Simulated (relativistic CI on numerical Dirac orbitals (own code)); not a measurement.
**Calculated levels, Lr LIV**

Method of calculation: Dirac-Coulomb-Breit CI, KLI orbitals optimised for each configuration, model QED, unscaled Slater integrals (own radial code, finite nucleus).

CI space (outside the closed core [Ar] 3d10): 4s²4p⁶4d¹⁰4f⁴, 4s²4p⁶4d¹⁰4f³5s, 4s²4p⁵4d¹⁰4f⁵, 4s²4p⁶4d¹⁰4f²5s², 4s4p⁶4d¹⁰4f⁵, 4s²4p⁶4d¹⁰4f²5s5p, 4s²4p⁶4d¹⁰4f³5d, 4s²4p⁶4d⁹4f³5s², 4s²4p⁶4d¹⁰4f²5p², 4s²4p⁶4d¹⁰4f³6s. Levels of other configurations are missing.

The lowest level is 4s²4p⁶4d¹⁰4f⁴ ³H4, with 39 % of that term; Hund's rules for 4s²4p⁶4d¹⁰4f⁴ give ⁵I with J = 4, of which the calculation keeps J, while another term leads.

```
No.  Configuration  Term   J   E (eV)   %  Next component (%)  Lifetime (s)
  1  4s²4p⁶4d¹⁰4f⁴    ³H   4   0.0000  39               38 ⁵I              
  2  4s²4p⁶4d¹⁰4f⁴    ³F   2   6.9550  38               17 ³D      1.73e+01
  3  4s²4p⁶4d¹⁰4f⁴    ³P   0  21.8445  59               28 ⁵D      8.43e-02
  4  4s²4p⁶4d¹⁰4f⁴    ⁵I   5  22.8744  68               26 ³H      4.47e-06
  5  4s²4p⁶4d¹⁰4f⁴    ⁵I   4  26.8870  35               19 ³G      5.54e-06
  6  4s²4p⁶4d¹⁰4f⁴    ⁵F   1  28.5485  59               35 ³D      9.64e-06
  7  4s²4p⁶4d¹⁰4f⁴    ³K   6  28.8781  43               28 ⁵I      4.39e-04
  8  4s²4p⁶4d¹⁰4f⁴    ³L   7  29.8895  37               34 ³K      1.31e-01
  9  4s²4p⁶4d¹⁰4f⁴    ³G   3  30.4195  46               22 ⁵F      1.35e-05
 10  4s²4p⁶4d¹⁰4f⁴    ³M   8  30.5611  34               27 ¹L      8.06e-01
 11  4s²4p⁶4d¹⁰4f⁴    ⁵G   2  30.9283  40               16 ³D      1.04e-05
 12  4s²4p⁶4d¹⁰4f⁴    ⁵G   3  31.8833  37               32 ³F      4.33e-06
 13  4s²4p⁶4d¹⁰4f⁴    ³P   2  33.3632  30               20 ⁵S      2.71e-05
 14  4s²4p⁶4d¹⁰4f⁴    ³I   5  35.9586  24               24 ³G      4.67e-05
 15  4s²4p⁶4d¹⁰4f⁴    ³F   4  40.1758  28               24 ¹G      6.81e-05
 16  4s²4p⁶4d¹⁰4f⁴    ⁵D   1  43.4061  60               40 ³P      6.79e-06
 17  4s²4p⁶4d¹⁰4f⁴    ⁵G   4  46.0790  22               19 ³H      3.19e-05
 18  4s²4p⁶4d¹⁰4f⁴    ³H   6  46.6508  31               23 ¹I      1.11e-04
 19  4s²4p⁶4d¹⁰4f⁴    ⁵I   6  49.6363  58               28 ³K      2.40e-06
 20  4s²4p⁶4d¹⁰4f⁴    ³G   5  49.7077  26               22 ³H      4.45e-05
 21  4s²4p⁶4d¹⁰4f⁴    ³F   3  50.1677  25               23 ⁵D      6.31e-05
 22  4s²4p⁶4d¹⁰4f⁴    ⁵D   2  50.1801  37               15 ³F      3.20e-05
 23  4s²4p⁶4d¹⁰4f⁴    ⁵I   7  52.8728  48               34 ³L      4.53e-06
 24  4s²4p⁶4d¹⁰4f⁴    ³M   8  54.3922  39               31 ³K      5.07e-06
 25  4s²4p⁶4d¹⁰4f⁴    ³H   4  55.4662  27               20 ⁵F      2.30e-06
 26  4s²4p⁶4d¹⁰4f⁴    ³G   5  55.8740  19               18 ⁵I      3.12e-06
 27  4s²4p⁶4d¹⁰4f⁴    ⁵F   2  56.5759  58               33 ¹D      2.89e-06
 28  4s²4p⁶4d¹⁰4f⁴    ³G   3  57.0305  44               27 ⁵F      3.15e-06
 29  4s²4p⁶4d¹⁰4f⁴    ³P   1  58.2926  62               26 ⁵F      4.33e-06
 30  4s²4p⁶4d¹⁰4f⁴    ³M   9  58.7780  73               27 ³L      6.76e-06
 31  4s²4p⁶4d¹⁰4f⁴    ⁵S   2  58.7835  40               22 ¹D      3.58e-06
 32  4s²4p⁶4d¹⁰4f⁴    ³L   8  59.3361  60               34 ¹L      1.35e-05
 33  4s²4p⁶4d¹⁰4f⁴    ³F   4  60.0873  44               18 ⁵F      5.10e-06
 34  4s²4p⁶4d¹⁰4f⁴    ³P   0  60.8916  90                9 ⁵D      1.23e-05
 35  4s²4p⁶4d¹⁰4f⁴    ³H   5  61.1119  39               25 ³I      6.47e-06
 36  4s²4p⁶4d¹⁰4f⁴    ³I   6  61.2656  49               30 ³H      7.93e-06
 37  4s²4p⁶4d¹⁰4f⁴    ³F   2  61.5696  39               29 ⁵G      2.99e-06
 38  4s²4p⁶4d¹⁰4f⁴    ³I   7  62.6456  38               32 ¹K      9.89e-06
 39  4s²4p⁶4d¹⁰4f⁴    ⁵G   4  62.7384  30               19 ¹G      3.11e-06
 40  4s²4p⁶4d¹⁰4f⁴    ³D   3  62.8149  38               37 ³F      7.11e-06
 41  4s²4p⁶4d¹⁰4f⁴    ¹I   6  63.6820  34               31 ³H      9.06e-06
 42  4s²4p⁶4d¹⁰4f⁴    ¹N  10  64.9651  55               45 ³M      1.01e-03
 43  4s²4p⁶4d¹⁰4f⁴    ³H   4  66.6787  39               27 ³F      5.28e-06
 44  4s²4p⁶4d¹⁰4f⁴    ³K   6  67.5608  40               31 ⁵G      6.36e-06
 45  4s²4p⁶4d¹⁰4f⁴    ³H   5  67.6355  27               26 ³I      8.47e-06
```

Energies count from the lowest computed level; lifetimes are radiative, by E1, M1, E2, M2, E3 decay to levels of this space only.

The mean weight of the leading LS term, summed over parents, in these 45 levels is 42 %, and that of the leading jj configuration (from the same eigenvectors) 94 %, so jj coupling describes them better and the LS labels are nominal.

At this charge energies of transitions that change n are usually good to better than 1 %, and those within a shell (Δn = 0) to a few per cent.

LS names give the leading component of a level, which can be under half, so a name can repeat, a term be missing and a line seem to break the LS rules.

Cost: the run behind this took 2.2 s of wall time on one thread (processor not recorded).
